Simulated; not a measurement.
Program: an electronic-structure code.

The input (input.yaml):

```yaml
crystal:
  periodic: [false, false, false]
  atoms:
    - { symbol: Al, position_ang: [-0.212926, -0.343849, -0.16266] }
    - { symbol: O, position_ang: [-0.955163, -0.397566, 1.380596] }
    - { symbol: Si, position_ang: [-1.365093, -0.437169, 3.040005] }
    - { symbol: H, position_ang: [-2.625498, -1.261069, 3.230805] }
    - { symbol: H, position_ang: [-0.249477, -1.058946, 3.860854] }
    - { symbol: H, position_ang: [-1.62115, 0.971044, 3.545959] }
    - { symbol: O, position_ang: [1.520733, -0.292119, -0.273003] }
    - { symbol: H, position_ang: [2.093809, -0.260945, -1.058808] }
    - { symbol: O, position_ang: [-1.122199, -0.337759, -1.645076] }
    - { symbol: H, position_ang: [-2.075837, -0.360921, -1.832071] }
basis:
  gaussian: { orbitals: "6-31G" }
hamiltonian:
  xc: revpbe
  dispersion: d4
md:
  timestep: 0.5
  n_steps: 25
  ensemble: nve
  temperature: 300.0
  initial_velocities: maxwell_boltzmann
  seed: 803758
  friction: 0.01
```

Command:

```bash
$ dft run input.yaml --threads 1 --pin off --max-ram 2048MiB --backend cpu --events-out ev --progress --plain --runs-dir out
```

Question: What happens when this is run?

Answer: The input was rejected before any iteration.

```
Error: invalid value for `md.friction`: only applies to ensemble: nvt_langevin or npt_langevin — drop it or switch ensemble
```

Run time: the revPBE-D4/6-31G dynamics run behind this (10 atoms in its input) lasted 0.02 s of wall time on one thread of Arm Neoverse V2. The host was shared with other jobs. The program was a development build.
